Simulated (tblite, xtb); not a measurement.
H4Al2F2O4, singlet, geometry from GFN2-xTB (such geometries of metal compounds can be far from the true shape). Base run: GFN1-xTB in xtb 6.7.1.

Here is a job for xtb.
```
$ xtb mol.xyz --gfn 1 --json

# file mol.xyz
12

Al     1.35802016     0.01634405    -0.02034823
Al    -1.35802016    -0.01634405     0.02034823
F     -0.01434739     1.19837546     0.00502590
O      2.07830970     0.01884421     1.43971609
H      2.36678436     0.01854016     2.33571943
O      2.09992097     0.03132440    -1.47436273
H      2.17978210     0.03621964    -2.41360397
F      0.01434739    -1.19837546    -0.00502590
O     -2.09992097    -0.03132440     1.47436273
H     -2.17978210    -0.03621964     2.41360397
O     -2.07830970    -0.01884421    -1.43971609
H     -2.36678436    -0.01854016    -2.33571943
```

Programs used: tblite, xtb; a row that names a program was run with it.

Variants of this job, named by their change:

| change | ΔE vs base (mEh) | HOMO-LUMO gap (eV) | SCF cycles |
|---|---|---|---|
| base | 0.000 | 6.15 | 8 |
| etemp = 1000 | 0.000 | 6.15 | 8 |
| program = tblite; method = gfn1 | 0.000 | - | - |
| etemp = 3000 | -0.001 | 6.15 | 8 |
| program = tblite; method = gfn1; option = --spin-polarized | 0.000 | - | - |
| acc = 1000 | 0.000 | 6.15 | 6 |
| program = tblite; method = gfn1; option = (--alpb, water) | -52.084 | - | - |
| file = coord | 0.000 | 6.15 | 8 |

ALPB and GBSA are two models with their own fitted parameters for each solvent, which aren't always the measured dielectric constant.
